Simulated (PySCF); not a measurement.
BiF$_{2}$ (SMILES [F][Bi][F]), doublet, geometry from GFN2-xTB (such geometries of metal compounds can be far from the true shape) (the spin is typed, not shown lowest) (core potentials on Bi).

Input for PySCF:
```python
from pyscf import gto, scf, dft

mol = gto.M(
    atom='''
Bi    0.216769    0.097440    0.087845
F    -1.134295    0.716721   -1.365955
F    -0.864801   -1.615338    0.555832
''',
    basis='def2-svp',
    ecp={'Bi': 'def2-svp'},
    charge=0,
    spin=1,
    verbose=4,
)

mf = dft.UKS(mol)
mf.xc = 'b97m_v'
mf = mf.density_fit(auxbasis='def2-universal-jkfit')
mf.kernel()
```

Task: Give the <S^2> at the level DF-B97M-V/def2-SVP (PySCF).

Result: 0.752

Task: Estimate the HOMO energy that DF-B97M-V/def2-SVP returns for this input.

Result: -5.13 eV

These values belong to the state on which the SCF converged, which isn't shown to be the lowest.

Task: Roughly what does it cost on one core?

Result: roughly 60 core-seconds.
